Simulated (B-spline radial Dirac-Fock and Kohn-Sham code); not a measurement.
Magnetic form factor of the 3d shell of Cm⁷²⁺

System: Cm⁷²⁺, [Ar] 3d6.

These are calculated numbers from a B-spline atomic structure program; the model is Dirac-Fock orbitals of the configuration average with a finite nucleus. ⟨j_K⟩ is the integral of the 3d radial density with the spherical Bessel function j_K(4πsr), s = sin θ/λ.

| s (Å⁻¹) | ⟨j0⟩ | ⟨j2⟩ | ⟨j4⟩ |
| --- | --- | --- | --- |
| 0 | 1.0000 | 0.0000 | 0.0000 |
| 0.05 | 0.9997 | 0.0001 | 0.0000 |
| 0.06 | 0.9995 | 0.0002 | 0.0000 |
| 0.08 | 0.9992 | 0.0003 | 0.0000 |
| 0.1 | 0.9987 | 0.0005 | 0.0000 |
| 0.12 | 0.9981 | 0.0008 | 0.0000 |
| 0.15 | 0.9971 | 0.0012 | 0.0000 |
| 0.18 | 0.9958 | 0.0017 | 0.0000 |
| 0.23 | 0.9931 | 0.0028 | 0.0000 |
| 0.28 | 0.9898 | 0.0041 | 0.0000 |
| 0.35 | 0.9841 | 0.0063 | 0.0000 |
| 0.43 | 0.9761 | 0.0095 | 0.0000 |
| 0.53 | 0.9639 | 0.0143 | 0.0001 |
| 0.65 | 0.9463 | 0.0212 | 0.0002 |
| 0.81 | 0.9178 | 0.0323 | 0.0004 |
| 1 | 0.8774 | 0.0476 | 0.0010 |
| 1.23 | 0.8205 | 0.0688 | 0.0022 |
| 1.53 | 0.7363 | 0.0987 | 0.0049 |

Radial moments of the shell: ⟨r²⟩ = 0.01774, ⟨r⁴⟩ = 0.0005281, ⟨r⁶⟩ = 2.371e-05 in powers of bohr.
